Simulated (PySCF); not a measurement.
A species of formula C5H13NOSi2 has this rotational fingerprint, computed with PBE0/pcSseg-1 in PySCF (dipole) on a GFN2-xTB geometry, gas phase:

| Quantity | Value |
| --- | --- |
| Rotational constants | A = 1275, B = 859.2, C = 757.6 MHz |
| Dipole components | \|μa\| = 0.19 D, \|μb\| = 1.99 D, \|μc\| = 0.38 D |
| Inertial defect | -317.54 u·Å² |
| κ | -0.61 |

Task: Which candidate fits, each taken in the one conformer that was computed?
A. `[O:1]=[CH:2][C@@H:3]1[CH2:4][SiH2:5][C@H:6]([NH:7][SiH3:8])[CH2:9]1` with O1–C2–C3–C4 21°, Si5–C6–N7–Si8 103°, C2–C3–C4–Si5 -73°, C3–C4–Si5–C6 -22°, C4–Si5–C6–N7 119°, Si5–C6–C9–C3 29°
B. `[SiH3:1][CH2:2][C@H:3]1[CH:4]=[CH:5][O:6][SiH2:7][NH:8][CH2:9]1` with Si1–C2–C3–C4 62°, C2–C3–C4–C5 -158°, C4–C5–O6–Si7 -42°, C5–O6–Si7–N8 2°, O6–Si7–N8–C9 50°
C. `[CH2:1]=[CH:2][C:3](=[CH2:4])[Si@H:5]([OH:6])[SiH2:7][NH:8][CH3:9]` with C1–C2–C3–C4 41°, C2–C3–Si5–O6 47°, C3–Si5–O6–H 53°, C3–Si5–Si7–N8 78°, Si5–Si7–N8–C9 -177°
D. `[CH:1]#[C:2][Si@:3]([NH2:4])([SiH3:5])[CH2:6][CH2:7][O:8][CH3:9]` with C2–Si3–N4–H -74° and 65°, C2–Si3–C6–C7 68°, Si3–C6–C7–O8 52°, C6–C7–O8–C9 -174°
E. `[NH2:1][SiH2:2][Si@@H:3]1[O:4][C@@H:5]2[CH2:6][CH2:7][C@H:8]1[CH2:9]2` with H–N1–Si2–Si3 -50° and 171°, N1–Si2–Si3–O4 -156°
F. `[CH2:1]=[CH:2][CH2:3][Si@@:4]([NH2:5])([CH:6]=[CH2:7])[SiH2:8][OH:9]` with C1–C2–C3–Si4 101°, C2–C3–Si4–N5 -63°, C3–Si4–N5–H 37° and 174°, C3–Si4–C6–C7 111°, C3–Si4–Si8–O9 69°

Result: D. It is C#C[Si@](N)([SiH3])CCOC, an asymmetric top, point group C1. The candidates at the same level (rigid rotor, commonest isotopes):

```tsv
SMILES	A (MHz)	B (MHz)	C (MHz)	μa (D)	μb (D)	μc (D)	Δ (u·Å²)	point group	rotor
N[SiH2][Si@@H]1O[C@@H]2CC[C@H]1C2	2445	773.4	758.7	0.03	1.66	1.68	-194.07	C1	near-prolate asymmetric top
C=CC[Si@@](N)(C=C)[SiH2]O	1398	773.7	595.8	1.37	0.65	1.81	-166.29	C1	asymmetric top
C#C[Si@](N)([SiH3])CCOC	1275	859.2	757.6	0.19	1.99	0.38	-317.54	C1	asymmetric top
C=CC(=C)[Si@H](O)[SiH2]NC	1576	657.2	582.5	0.66	0.37	0.99	-221.94	C1	asymmetric top
[SiH3]C[C@H]1C=CO[SiH2]NC1	2238	682.6	592.6	0.10	2.10	0.54	-113.50	C1	asymmetric top
O=C[C@@H]1C[SiH2][C@H](N[SiH3])C1	1888	798.3	731.5	1.60	0.22	2.09	-209.82	C1	asymmetric top
```

`C=CC[Si@@](N)(C=C)[SiH2]O` has C 21 % too low; `O=C[C@@H]1C[SiH2][C@H](N[SiH3])C1` has A 48 % too high; `N[SiH2][Si@@H]1O[C@@H]2CC[C@H]1C2` has A 92 % too high; `C=CC(=C)[Si@H](O)[SiH2]NC` has A 24 % too high; `[SiH3]C[C@H]1C=CO[SiH2]NC1` has A 76 % too high. No structure here is proved a minimum.

Cost: 6 timed runs behind this (PBE0/pcSseg-1 NMR shielding; inputs of 22 atoms) took 62 s to 2 min of wall time each (median 95 s), on one thread of Arm Neoverse N1 or Arm Neoverse V2. The hosts were shared with other jobs, which can slow a run.
